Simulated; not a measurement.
Problem. Coherent X-ray form factor from a spherical all-electron density. Method: Dirac Kohn-Sham, PBEsol, spin-unpolarised, spherical densities, finite nucleus; Fermi nuclear charge, rms radius of each element as measured or else 0.836 A^(1/3) + 0.57 fm; computed with a radial shooting solver on a logarithmic mesh with Libxc functionals.

sin(theta)/lambda (1/angstrom)  f0 (electrons)
0.05                                    98.487
0.1                                     94.826
0.15                                    90.307
0.2                                     85.510
0.25                                    80.667
0.3                                     75.959
0.4                                     67.458
0.5                                     60.422
0.6                                     54.657
0.8                                     45.799
1                                       39.259
1.25                                    33.012
1.5                                     27.985
2                                       20.398

The species is in the configuration that NIST lists as its ground one. Which atom or ion scatters so?

Solution. Neutral fermium, [Rn] 5f12 7s2. Extrapolating in s^2 from the first two rows gives f0(0) = 99.7, near the electron count 100; among species with that count, the fall with angle is slower the higher Z, and the table is that of Z = 100; from so few rows the species is fixed only to a neighbour or two.

Time and hardware: the calculation behind this needed 0.22 s (wall time) on one thread of Arm Neoverse V2. The host was shared with other jobs, which can slow a run.
